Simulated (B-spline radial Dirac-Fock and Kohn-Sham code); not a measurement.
**The M4-N67N67 Auger spectrum of Pa⁷⁺**

System: Pa⁷⁺ in the configuration 1s2 2s2 2p6 3s2 3p6 3d10 4s2 4p6 4d10 4f14 5s2 5p6 5d10 6s2 6p4.

These are calculated numbers from a radial B-spline solver; the model is relaxed Dirac-Fock hole states (ΔSCF) with Breit and QED corrections and a finite nucleus. The two-hole levels come from diagonalising the Coulomb interaction among the jj configurations; intensities are independent-particle Coulomb rates. Kinetic energies are from the vacuum level. Correlation energy is missing from these numbers. Open outer shells are spectators and are not coupled to the holes.

```csv
kinetic energy (eV),J,leading jj holes (weight),leading LS term (weight),intensity (%)
2719.8,0,N6N6 (0.91),¹S0 (0.72),0.8
2731.7,2,N6N6 (0.91),¹D2 (0.48),4.2
2736.7,4,N6N6 (0.99),³H4 (0.65),20.5
2737.6,1,N6N7 (1.00),³P1 (1.00),0.5
2739.1,6,N6N7 (0.97),¹I6 (0.96),50.8
2740.8,2,N6N7 (0.85),³P2 (0.57),1.1
2742.4,0,N7N7 (0.91),³P0 (0.72),0.0
2745.5,3,N6N7 (1.00),³F3 (1.00),2.6
2745.9,4,N6N7 (0.99),³F4 (0.35),7.4
2747.7,5,N6N7 (1.00),³H5 (1.00),11.1
2750.6,2,N7N7 (0.94),¹D2 (0.51),0.3
2755.6,4,N7N7 (1.00),³F4 (0.60),0.2
2757.1,6,N7N7 (0.97),³H6 (0.96),0.4
```

The strongest line, by its leading LS label ¹I6, lies at 2739.1 eV. The mean weight of the leading component is 0.96 in jj and 0.73 in LS coupling, so jj labels describe these levels better.

Run: 85 s of CPU time on 1 thread of Neoverse-N1 (shared host), peak memory 0.61 GiB.
